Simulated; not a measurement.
Values are calculated unless marked as measured or tabulated.
Ionisation ladder of rhenium, from Re I to Re XI. Each ion is in the ground configuration listed by NIST, and IE = E(next ion) - E(this ion). Code: a radial shooting solver on a logarithmic mesh with Libxc functionals. Model: scalar-relativistic Kohn-Sham, PBEsol, spin-unpolarised, spherical densities, point nucleus.

species,configuration,E (hartree),"IE, Delta-SCF (eV)",-e(HOMO) (eV),HOMO,<r> HOMO (bohr),"IE, NIST (eV)",kind,error (eV)
Re I,[Xe] 4f14 5d5 6s2,-16687.3827,9.293,5.399,5d,1.93,7.834,exp.,+1.460
Re II,[Xe] 4f14 5d5 6s1,-16687.0412,16.344,12.729,6s,2.85,16.6,semi-emp.,-0.256
Re III,[Xe] 4f14 5d5,-16686.4406,27.158,21.447,5d,1.78,27,theory,+0.158
Re IV,[Xe] 4f14 5d4,-16685.4426,39.384,33.088,5d,1.67,39,theory,+0.284
Re V,[Xe] 4f14 5d3,-16683.9952,52.647,45.869,5d,1.59,52,theory,+0.747
Re VI,[Xe] 4f14 5d2,-16682.0605,66.784,59.597,5d,1.53,67,theory,-0.216
Re VII,[Xe] 4f14 5d1,-16679.6062,81.679,74.137,5d,1.47,82.71,semi-emp.,-1.031
Re VIII,[Xe] 4f14,-16676.6046,148.02,138.42,4f,0.572,144.4,semi-emp.,+3.6
Re IX,[Kr] 4d10 4f14 5s2 5p5,-16671.1649,167.45,157.76,5p,1.12,165,theory,+2.5
Re X,[Kr] 4d10 4f14 5s2 5p4,-16665.0112,187.32,177.43,5p,1.10,187,theory,+0.3
Re XI,[Kr] 4d10 4f14 5s2 5p3,-16658.1275,207.57,197.50,5p,1.09,208,theory,-0.4

Reference values: NIST Atomic Spectra Database (exp. = measured, semi-emp. = semi-empirical, theory = theoretical value adopted there). Errors are taken from the NIST values before rounding. The ionisation energy per charge of the ion left behind rises most, in proportion, at Re VIII ([Xe] 4f14), from 11.668 to 18.502 eV. Against the entries that are not theoretical the mean signed error is +4.6 % and the largest +18.6 %. Spin polarisation and multiplet splitting are left out, so open shells lie too high by an amount that depends on their filling. Spin-orbit splitting is averaged out at the scalar-relativistic level.

Beside tabulated values, note that spin-unpolarised runs miss the spin-polarisation part of the exchange energy of open shells.

Cost: 12 timed runs behind this took 0.16 to 3.5 s of wall time each (median 0.17 s), on one thread (processor not recorded).
